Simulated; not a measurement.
`C#CNC` + `O[Si](O)([SiH3])Br` → `CO[Si](O)([SiH3])Br` + `C#CN`  (substitution at a C–N bond)

Computed with an electronic-structure code on PBE0-D4/def2-TZVP structures; ΔE is electronic, products minus reactants. CBS: MP2 limit from def2 TZ/QZ plus the TZ coupled-cluster correction, frozen cores. This one scheme is used for every species. For Br outer-core shells are correlated without core-valence functions, which leaves a few kJ/mol of doubt a bond. Scalar relativity is left out up to krypton. Each species was taken in one conformer, which may not be the lowest.

```tsv
level	ΔE (kJ/mol)
MP2/def2-TZVPP	27.0
CCSD/def2-TZVPP	23.2
MP2/def2-QZVPP	27.5
HF/CBS(def2)	21.6
```

Problem. What does CCSD(T)/CBS give? (An estimate is asked.)

Solution. The program gave: +24.2 kJ/mol. The listed levels differ from it by 2.8, -1.0, 3.3, -2.6 kJ/mol.

Largest T1 diagnostic among the species: 0.012.

The D4 term adds −3.9 kJ/mol with B3LYP and −2.5 kJ/mol with PBE0; it sums over pairs of atoms, weighted by their polarisabilities, and B3LYP, whose exchange is more repulsive, gets the larger term.

B3LYP here is the variant with VWN-RPA as its local correlation; programs differ in this.

CCSD(T)/CBS has its own doubt, a few kJ/mol and more with outer-core shells, so smaller differences from it don't rank the levels.

Wall times of runs on species here (6 to 13 atoms): PBE0-D4/def2-TZVPP single point (4 runs), 0.6 to 5.5 s each on 2 to 4 threads, plus one NVIDIA H100 GPU for one of the runs; CCSD(T)/def2-QZVPP single point, 2.9 min on 2 threads. They ran on AMD EPYC 7R13 or Intel Xeon 6975P-C (where recorded). Some hosts and some GPUs were shared, and the program was a development build.
